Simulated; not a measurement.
Values are calculated unless marked as measured or tabulated.
Question: All-electron atom: Lr37+ in [Kr] 4d10 4f14 5s2 5p4. Code: a radial shooting solver on a logarithmic mesh with Libxc functionals. Model: Dirac Kohn-Sham, PBE, spin-unpolarised, spherical densities, point nucleus; open shells are shared between the two j in proportion to 2j + 1. Some entries of the table are withheld. Estimate them.

orbital,occ.,eigenvalue (eV),<r^2> (bohr^2)
1s1/2,2,-155102.4,0.0001856
2s1/2,2,-31300.65,0.002682
2p1/2,2,-30303.59,0.001797
2p3/2,4,-23454.32,0.002951
3s1/2,2,-9068.930,0.01746
3p1/2,2,-8622.758,(1)
3p3/2,4,-6992.194,(2)
3d3/2,4,-6332.249,(3)
3d5/2,6,-6026.893,(4)
4s1/2,2,-3303.824,0.07819
4p1/2,2,-3097.260,0.07678
4p3/2,4,-2638.724,0.1006
4d3/2,4,-2325.507,(5)
4d5/2,6,-2244.545,(6)
4f5/2,6,(7),(8)
4f7/2,8,(9),(10)
5s1/2,2,-1583.127,0.2787
5p1/2,1.33333,(11),0.2875
5p3/2,2.66667,(12),0.3543

Answer: 
(1) 3p1/2 <r^2> (bohr^2): 0.01550
(2) 3p3/2 <r^2> (bohr^2): 0.02147
(3) 3d3/2 <r^2> (bohr^2): 0.01585
(4) 3d5/2 <r^2> (bohr^2): 0.01740
(5) 4d3/2 <r^2> (bohr^2): 0.09623
(6) 4d5/2 <r^2> (bohr^2): 0.1031
(7) 4f5/2 eigenvalue (eV): -1834.658
(8) 4f5/2 <r^2> (bohr^2): 0.08914
(9) 4f7/2 eigenvalue (eV): -1811.127
(10) 4f7/2 <r^2> (bohr^2): 0.09207
(11) 5p1/2 eigenvalue (eV): -1491.278
(12) 5p3/2 eigenvalue (eV): -1339.239

Time and hardware: the run behind this took 0.13 s on one thread (processor not recorded).
